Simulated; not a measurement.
Results of a calculation; reference values are marked as such.
The copernicium ion Cn7+, 105 electrons, occupied as [Rn] 5f14 6d5 (not the ground configuration). Level of theory: scalar-relativistic Kohn-Sham, PBE, spin-polarised, spherical densities, finite nucleus; open shells are filled with parallel spins first (spin-orbit coupling, left out, can overturn this in heavy ions); Fermi nuclear charge, rms radius 6.07 fm (estimated from 0.836 A^(1/3) + 0.57 fm) (a radial shooting solver on a logarithmic mesh with Libxc functionals).

Radial electron density D(r) = 4 pi r^2 rho(r):

| r (bohr) | D(r) (e/bohr) | spin D(r) |
|---|---|---|
| 0.00108 | 73.28 | -0.000531 |
| 0.001452 | 95.23 | -0.000667 |
| 0.001936 | 119.2 | -0.000799 |
| 0.002603 | 144.0 | -0.000912 |
| 0.003472 | 164.4 | -0.000975 |
| 0.004668 | 176.3 | -0.000996 |
| 0.006275 | 174.7 | -0.00104 |
| 0.00837 | 161.7 | -0.00125 |
| 0.01125 | 148.5 | -0.00154 |
| 0.01513 | 155.4 | -0.000256 |
| 0.02018 | 190.1 | 0.00895 |
| 0.02713 | 229.3 | 0.0434 |
| 0.03648 | 226.7 | 0.128 |
| 0.04865 | 191.7 | 0.257 |
| 0.06541 | 196.9 | 0.332 |
| 0.08724 | 233.4 | 0.185 |
| 0.1173 | 198.8 | -0.0276 |
| 0.1577 | 159.1 | 0.263 |
| 0.2103 | 182.3 | 0.554 |
| 0.2828 | 131.7 | 0.0343 |
| 0.3802 | 74.62 | 0.569 |
| 0.5071 | 76.01 | 1.15 |
| 0.6817 | 53.95 | -0.125 |
| 0.9166 | 29.87 | 1.78 |
| 1.222 | 16.52 | 4.92 |
| 1.644 | 6.138 | 3.67 |
| 2.192 | 1.243 | 1.02 |
| 2.947 | 0.09793 | 0.0930 |
| 3.963 | 0.002010 | 0.00199 |

D(r) has 5 maxima, at r = 0.00522, 0.0311, 0.0908, 0.212, 0.491 bohr, and minima at 0.0122, 0.0553, 0.154, 0.405 bohr, inside which lie 1.77, 10.51, 30.19, 62.80 electrons.

Time and hardware: the calculation behind this took 0.35 s of wall time on one thread (processor not recorded).
